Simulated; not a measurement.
Molecule: C$_{2}$BCl$_{2}$, charge 0, multiplicity 2. It need not be the lowest isomer of its formula. 
Structure (B3LYP-D3(BJ)/def2-TZVP minimum search):
```
B
C 1 1.5033
C 2 1.2492 1 163.01
Cl 1 1.7423 2 121.42 3 0.00
Cl 1 1.7498 2 117.34 3 -180.00
```
Charge 0, spin multiplicity 2.

Total electronic energies in hartree. Cores are frozen in the correlated levels unless marked. UHF or UKS for open shells. Spin-orbit coupling is left out. No relativistic terms. 

The UHF reference is spin-contaminated (<S^2> 0.12 over the pure value in the largest basis). The Hartree-Fock reference is unstable (checked in the largest basis), which strains HF and MP2. 

```json
[
 {"level": "PBE-D4/def2-TZVPD", "program": "unnamed code + dftd4", "energy (Eh)": "-1020.92695"},
 {"level": "BLYP-D4/def2-TZVPD", "program": "unnamed code + dftd4", "energy (Eh)": "___"},
 {"level": "PBE0/6-31G*", "program": "unnamed code", "energy (Eh)": "-1020.90092"},
 {"level": "PBE0-D3(BJ)/def2-TZVPD", "program": "unnamed code + dftd3", "energy (Eh)": "-1021.00082"},
 {"level": "BHLYP/def2-TZVPD", "program": "unnamed code", "energy (Eh)": "-1021.37231"},
 {"level": "HSE06/def2-TZVPD", "program": "unnamed code", "energy (Eh)": "-1020.97500"},
 {"level": "CAM-B3LYP-D3(BJ)/def2-TZVPD", "program": "unnamed code + dftd3", "energy (Eh)": "-1021.39791"},
 {"level": "LC-wPBE-D4/def2-TZVPD", "program": "unnamed code + dftd4", "energy (Eh)": "-1021.08447"},
 {"level": "wB97X-V/def2-TZVPD", "program": "unnamed code", "energy (Eh)": "___"},
 {"level": "B2GP-PLYP-D4/def2-TZVPD", "program": "unnamed code + dftd4", "energy (Eh)": "-1020.96236"},
 {"level": "B2PLYP-D3(BJ)/def2-TZVPD", "program": "unnamed code + dftd3", "energy (Eh)": "-1021.08335"},
 {"level": "B2PLYP/def2-TZVPD", "program": "unnamed code", "energy (Eh)": "-1021.07828"},
 {"level": "MP2/6-31G", "program": "unnamed code", "energy (Eh)": "-1019.49706"},
 {"level": "RI-MP2/cc-pV(T+d)Z", "program": "unnamed code", "energy (Eh)": "-1020.12105"},
 {"level": "RI-MP2/cc-pV(Q+d)Z", "program": "unnamed code", "energy (Eh)": "-1020.19320"},
 {"level": "SCS-MP2/STO-3G", "program": "unnamed code", "energy (Eh)": "-1008.39580"},
 {"level": "SCS-MP2/6-31G", "program": "unnamed code", "energy (Eh)": "-1019.48657"},
 {"level": "CCSD/STO-3G", "program": "unnamed code", "energy (Eh)": "___"},
 {"level": "CCSD/6-31G*", "program": "unnamed code", "energy (Eh)": "-1019.91121"},
 {"level": "CCSD/cc-pV(D+d)Z", "program": "unnamed code", "energy (Eh)": "-1019.98195"},
 {"level": "CCSD(T)/cc-pV(Q+d)Z", "program": "unnamed code", "energy (Eh)": "-1020.30472"},
 {"level": "CCSD(T) with core electrons (1s frozen past Ne)/cc-pwCVTZ", "program": "unnamed code", "energy (Eh)": "-1020.93563"}
]
```

### Question
What belongs in the gaps?

### Answer

- BLYP-D4/def2-TZVPD, energy (Eh): -1021.41232
- wB97X-V/def2-TZVPD, energy (Eh): -1021.25713
- CCSD/STO-3G, energy (Eh): -1008.45996
